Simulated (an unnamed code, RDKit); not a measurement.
Species: tribromo(fluoro)germane, sum formula GeBr3F (charge 0, singlet). SMILES: [Ge]([Br])([Br])([F])[Br]

Atoms: F1, Ge2, Br3, Br4, Br5. Bonds: F1-Ge2, Ge2-Br3, Ge2-Br4, Ge2-Br5.

Optimised bond lengths (Å) and angles (degrees) at several levels: UFF with RDKit; r2SCAN/def2-TZVP with the unnamed code; B3LYP-D3(BJ)/def2-TZVP with the unnamed code.

```
coordinate     UFF  r2SCAN/def2-TZVP  B3LYP-D3(BJ)/def2-TZVP
-----------  -----  ----------------  ----------------------
F1-Ge2       1.756             1.719                       …
Ge2-Br3      2.328             2.271                       …
F1-Ge2-Br3   109.5             107.0                       …
Br3-Ge2-Br4  109.5             111.8                   111.8
```

### Question
Fill in the missing entries.

### Answer

- F1-Ge2, B3LYP-D3(BJ)/def2-TZVP: 1.729
- Ge2-Br3, B3LYP-D3(BJ)/def2-TZVP: 2.287
- F1-Ge2-Br3, B3LYP-D3(BJ)/def2-TZVP: 107.1
